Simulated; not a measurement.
Program: an electronic-structure code. Geometries: PBE0-D4/def2-TZVP. ΔE: electronic, gas phase. CCSD(T)/CBS is the MP2 limit (def2-TZVPP, def2-QZVPP) plus CCSD(T) − MP2 in def2-TZVPP, frozen cores. This one scheme is used for every species. Functionals use def2-TZVPP. B3LYP here is the variant with VWN-RPA as its local correlation; programs differ in this. Scalar relativity is left out up to krypton. One conformer a species, not always the lowest.

Reaction (formal exchange of groups at the Si–Zn bond): `FC[SiH2][ZnH]` + CH₃SH → `FC[SiH2]CS` + `[ZnH2]`

| level | ΔE (kJ/mol) | difference from CCSD(T)/CBS |
| --- | --- | --- |
| PBE-D4 | 30.7 | 6.1 |
| r2SCAN-D4 | 25.1 | 0.5 |
| ωB97X-V | 22.9 | -1.7 |
| ωB97M-V | 20.7 | -3.9 |
| B2PLYP | 27.3 | 2.7 |
| r2SCAN | 26.8 | 2.2 |
| B3LYP | 34.1 | 9.5 |
| MP2/def2-TZVPP | 17.1 | -7.5 |
| SCS-MP2/def2-TZVPP | 19.0 | -5.6 |
| CCSD/def2-TZVPP | 23.4 | -1.2 |
| CCSD(T)/def2-TZVPP | 22.0 | -2.6 |
| MP2/def2-QZVPP | 18.6 | -6.0 |
| SCS-MP2/def2-QZVPP | 20.4 | -4.2 |
| HF/CBS(def2) | 28.7 | 4.1 |
| MP2/CBS(def2) | 19.8 | -4.8 |
| CCSD/CBS(def2) | 26.1 | 1.5 |
| CCSD(T)/CBS | 24.6 | 0 |

Largest T1 diagnostic among the species: 0.016.

In def2-TZVPP, CCSD(T) changes the Hartree–Fock value by −7.0 kJ/mol (the triples alone add −1.4 kJ/mol) and MP2 changes it by −11.8 kJ/mol. The D4 term adds −9.2 kJ/mol with B3LYP and −5.1 kJ/mol with PBE0; it sums over pairs of atoms, weighted by their polarisabilities, and B3LYP, whose exchange is more repulsive, gets the larger term.

CCSD(T)/CBS has its own doubt, a few kJ/mol, so smaller differences from it don't rank the levels.

Wall times of runs on species here (3 to 12 atoms): PBE-D4/def2-TZVPP single point (4 runs), 0.4 to 2.4 s each on 2 to 4 threads; r2SCAN-D4/def2-TZVPP single point (4 runs), 0.65 to 4.6 s each on 2 to 4 threads; PBE0-D4/def2-TZVP relaxation (4 runs), 2.7 to 24 s each on 2 to 4 threads; CCSD(T)/def2-TZVPP single point (2 runs), 1.4 s to 3.3 min each on 4 threads. They ran on Arm Neoverse V2 or Intel Xeon 6975P-C (where recorded). Some hosts were shared with other jobs. The program was a development build.
